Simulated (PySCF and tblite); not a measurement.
The numbers below are computed, except where a source is named.
Stationary points of C6H4BClF2 at GFN2-xTB, in Å:

Structure A

```
 1 C    -2.471   -0.113    0.326
 2 C    -1.163   -0.234    0.188
 3 C    -0.007    0.657   -0.127
 4 C     0.157    1.939   -0.396
 5 C     0.894   -0.526   -0.008
 6 B     2.429   -0.711   -0.160
 7 F     3.008   -0.990   -1.309
 8 F     3.272   -0.572    0.842
 9 C    -0.177   -1.321    0.278
10 Cl   -0.340   -2.969    0.616
11 H    -2.962    0.836    0.203
12 H    -3.089   -0.961    0.567
13 H    -0.682    2.612   -0.424
14 H     1.130    2.353   -0.596
```

Structure B

```
 1 C    -2.468   -0.128    0.276
 2 C    -1.157   -0.235    0.144
 3 C     0.006    0.679   -0.059
 4 C     0.176    1.982   -0.186
 5 C     0.900   -0.512   -0.056
 6 B     2.411   -0.720   -0.203
 7 F     2.981   -1.912   -0.168
 8 F     3.257    0.280   -0.377
 9 C    -0.185   -1.336    0.131
10 Cl   -0.373   -2.998    0.290
11 H    -2.958    0.830    0.249
12 H    -3.089   -0.997    0.416
13 H    -0.657    2.663   -0.153
14 H     1.156    2.403   -0.327
```

Geometries: GFN2-xTB; energies: PBE0/pcSseg-1 + D3(BJ); zero-point and thermal terms from GFN2-xTB harmonic modes (soft modes blended into free rotors).

Q: Which structure is a saddle point, and along which motion?

A: A: one imaginary mode (56i cm⁻¹ at GFN2-xTB, mostly on F7, F8), along the rotation about the B6–C5 bond (torsion F7–B6–C5–C3 from -180° to 0°, rising).

Q: Give their symmetry and energies above the lowest.

A: A Cs, 5.6 kcal/mol; B Cs, 0.0 kcal/mol.

The calculation behind this (14 atoms in its input) needed 74 s of wall time on one thread of Arm Neoverse V1, with a peak memory of 0.93 GiB. The host was shared, so the time is rough.
